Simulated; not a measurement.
`CC1N[SiH2]1` → `CN1C[SiH2]1`  (isomerisation)

Calculated with an electronic-structure code (gas phase, PBE0-D4/def2-TZVP geometries, no zero-point term in ΔE). CBS: MP2 limit from def2 TZ/QZ plus the TZ coupled-cluster correction, frozen cores. DFT in def2-TZVPP.

`CC1N[SiH2]1`:

Z-matrix (Å, degrees):
```
C
C 1 1.504
H 1 1.092 2 111.0
H 1 1.095 2 110.9 3 119.5
H 1 1.093 2 110.8 3 -120.4
N 2 1.495 1 115.4 3 -46.5
Si 2 1.836 1 126.8 3 25.7
H 2 1.093 1 113.5 3 178.1
H 6 1.010 2 116.3 1 -121.2
H 7 1.482 2 118.7 1 151.4
H 7 1.479 2 124.3 1 -4.5
```

`CN1C[SiH2]1`:

Cartesian coordinates in Å:
```
C 1.288 0.794 -0.029
N 0.011 0.321 0.427
C -0.283 -1.125 0.476
Si -1.506 0.006 -0.293
H 2.056 0.613 0.731
H 1.240 1.871 -0.205
H 1.619 0.310 -0.961
H 0.294 -1.752 -0.212
H -0.373 -1.557 1.470
H -1.638 -0.042 -1.771
H -2.708 0.560 0.368
```

```csv
species,PBE0 energy (Eh)
`CC1N[SiH2]1`,-424.40990
`CN1C[SiH2]1`,-424.39711
```

(1) Work out ΔE.

Largest T1 diagnostic among the species: 0.012.

Answers

(1) ΔE = (-424.39711) − (-424.40990) = 0.01279 Eh = +33.6 kJ/mol. CCSD(T)/CBS gives +36.1 kJ/mol.

In def2-TZVPP, CCSD(T) changes the Hartree–Fock value by +4.8 kJ/mol (the triples alone add +0.5 kJ/mol) and MP2 changes it by +5.5 kJ/mol. Leaving LDA and LC-ωPBE aside and taking each functional with its dispersion term where it has one, the values, not all of them listed here, spread over 5.1 kJ/mol, from BLYP-D4 to B97M-V. At CCSD(T), def2-SVP lies −6.8 kJ/mol from the extrapolated value and def2-TZVPP −1.4 kJ/mol.

Wall times of runs on species here (11 atoms): BLYP-D4/def2-TZVPP single point (2 runs), 2.5 to 3.1 s each; PBE0-D4/def2-TZVPP single point (2 runs), 3.1 to 4.2 s each; PBE0-D4/def2-TZVP relaxation (2 runs), 31 to 34 s each; CCSD(T)/def2-TZVPP single point (2 runs), 3.6 to 8 min each. They ran on 2 threads of Arm Neoverse V1 or Intel Xeon at 2.8 GHz. The hosts were shared with other jobs. The program was a development build.
